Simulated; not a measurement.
Results of a calculation; reference values are marked as such.
Problem. Excited configurations of Bh13+: one electron is placed in a higher orbital outside [Rn] 5f7. The ground configuration is [Rn] 5f8. Level of theory: scalar-relativistic Kohn-Sham, PBEsol, spin-unpolarised, spherical densities, finite nucleus; Fermi nuclear charge, rms radius 5.97 fm (estimated from 0.836 A^(1/3) + 0.57 fm) (a radial shooting solver on a logarithmic mesh with Libxc functionals). Excitation = E - E(ground); binding = E(ion) - E, where the ion is the core of charge +14; n* = 14/sqrt(2 binding) in atomic units. These energies are relativistic, and a one-electron ion of charge +14 with no core already has n* below n in this formula (scalar-relativistic equation, point nucleus: 6d 5.999, 6f 5.999, 7s 6.995, 7p 6.997, 7d 6.998, 7f 6.999). The quantum defect is therefore taken as that value minus n*, so that it holds no relativistic shift of the bare ion.

outer orbital  excitation (eV)  binding (eV)     n*  quantum defect  eigenvalue (eV)  <r> (bohr)
6f                      145.37        142.39  4.328           1.672          -135.62       1.638
7s                      115.20        172.56  3.931           3.064          -166.28       1.708
7p                      142.41        145.35  4.283           2.714          -140.04       1.956
7d                      169.15        118.61  4.742           2.257          -114.28       2.274
7f                      195.41        92.346  5.374           1.625          -88.858       2.735

Estimate the row for 6d.

Solution. excitation (eV) 87.572; binding (eV) 200.19; n* 3.650; quantum defect 2.349; eigenvalue (eV) -191.77; <r> (bohr) 1.316. The Delta-SCF ionisation energy is 287.76 eV (NIST Atomic Spectra Database: 281 eV, theoretical). Self-interaction in the functional shifts the binding energies and quantum defects, so they are the method's values and not measured ones. Spin polarisation and multiplet splitting are left out, so open shells lie too high by an amount that depends on their filling. Spin-orbit splitting is averaged out at the scalar-relativistic level.

Beside tabulated values, note that spin-unpolarised runs miss the spin-polarisation part of the exchange energy of open shells, and scalar-relativistic runs lack spin-orbit coupling.

Time and hardware: 8 timed runs behind this took 0.17 to 0.37 s of wall time each (median 0.26 s), on one thread (processor not recorded).
